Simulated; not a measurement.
Reactions of C$_{3}$H$_{4}$F$_{4}$O (`FCOC(F)C(F)F`).

Isolated molecules relaxed with PBE0-D4/def2-TZVP; ΔE leaves out vibrations. CCSD(T)/CBS is the MP2 limit (def2-TZVPP, def2-QZVPP) plus CCSD(T) − MP2 in def2-TZVPP, frozen cores. This one scheme is used for every species, atoms too. DFT in def2-TZVPP. Open shells (•) are unrestricted, without spin–orbit coupling. Spin–orbit coupling would lower the free atoms: a little for C, F, O. One conformer a species, not always the lowest.

```
                                                 reaction  ωB97X-V (kJ/mol)
                  `FCOC(F)C(F)F` + H₂ → `FCC(F)F` + `OCF`               -58
`FCOC(F)C(F)F` + `OC(F)(F)F` → `FC(F)OC(F)(F)F` + `FCOCF`                25
                    `FCOC(F)C(F)F` + H₂ → `FCOCF` + `FCF`               -39
                  `FCOC(F)C(F)F` + H₂ → `FCOCC(F)F` + H–F               -66
                 `FCOC(F)C(F)F` → 3 C• + 4 F• + 4 H• + O•              4819
                       `FCOC(F)C(F)F` → `F[C]F` + `FCOCF`               255
                    `FCOC(F)C(F)F` → `FCOC(F)F` + `[CH]F`               370
              `FCOC(F)C(F)F` + H–F → `FC(F)C(F)F` + `OCF`                12
                        `FCOC(F)C(F)F` → `OCC(F)(F)C(F)F`               -19
                `FCOC(F)C(F)F` + H–F → `FCOC(F)F` + `FCF`                 6
```

Q: Give the CCSD(T)/CBS values in the same order. (An estimate is asked.)

A: the program gave: -64, 30, -41, -81, 4797, 250, 363, 21, -22, 18 kJ/mol.

Largest T1 diagnostic: 0.018, for `[CH]F`.

Wall-clock times of runs on species here (2 to 12 atoms): PBE0-D4/def2-TZVPP single point (15 runs), 0.05 to 8 s each on 2 to 4 threads, plus one NVIDIA H100 GPU for 3 of the runs; PBE0-D4/def2-TZVP vibrational analysis (12 runs), 0.15 s to 2 min each on 2 to 4 threads, plus one NVIDIA H100 GPU for one of the runs. They ran on AMD EPYC 7R13 or Arm Neoverse V2 (where recorded). Some hosts and some GPUs were shared with other jobs. The program was a development build.
